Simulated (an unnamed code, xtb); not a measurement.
Ranking isomers of C4H2ClNO

4 gas-phase structures of C4H2ClNO, from a drawn sample of its isomers (lower ones may exist). Each was relaxed with GFN2-xTB; where two conformers were screened, the lower at r2SCAN-D4/def2-SVP is listed:

A. `N#C/C(C=O)=C\Cl`, a singlet
B. `N#CCC(Cl)=C=O`, a singlet
C. `N#C/C=C(\Cl)C=O`, a singlet
D. `N#CC(=C=O)CCl`, a singlet

Q: Make a reasoned guess at their ranking by r2SCAN-D4/def2-SVP single-point energy.

A: Calculated order at r2SCAN-D4/def2-SVP: C (0.000), A (0.009), D (0.049), B (0.436) eV. Less than 1 kcal/mol parts C and A; A and D, so the order within those pairs means little.

Energies above the lowest of each column, in eV; the last columns are at PBE0-D3(BJ)/def2-SVP geometries:

| structure | GFN2-xTB | HF/STO-3G | r2SCAN-D4/def2-SVP | PBE0-D3(BJ)/def2-SVP | CCSD(T)/def2-SVP + ΔMP2/def2-TZVPP |
| --- | --- | --- | --- | --- | --- |
| C | 0.334 | 0.274 | 0.000 | 0.008 | 0.000 |
| A | 0.334 | 0.339 | 0.009 | 0.000 | 0.005 |
| D | 0.000 | 0.000 | 0.049 | 0.002 | 0.052 |
| B | 0.201 | 0.388 | 0.436 | 0.356 | 0.380 |

CCSD(T)/def2-SVP + ΔMP2/def2-TZVPP puts C lowest, with A within 1 kcal/mol; GFN2-xTB picks D, HF/STO-3G picks D. Flexible structures stand in one conformer each, not always the lowest. ΔMP2 is the change of the MP2 energy from the smaller to the larger basis.

Over these structures GFN2-xTB departs from r2SCAN-D4/def2-SVP by 0.236 eV on average once a common shift is removed. The r2SCAN-D4/def2-SVP energy: about 1.6 s on a shared host (unnamed code, xtb 6.7.1).

Hardware used for the timed run behind this: 2 threads of Intel Xeon at 2.7 GHz. The machine was shared with other jobs. The unnamed code was a development build.
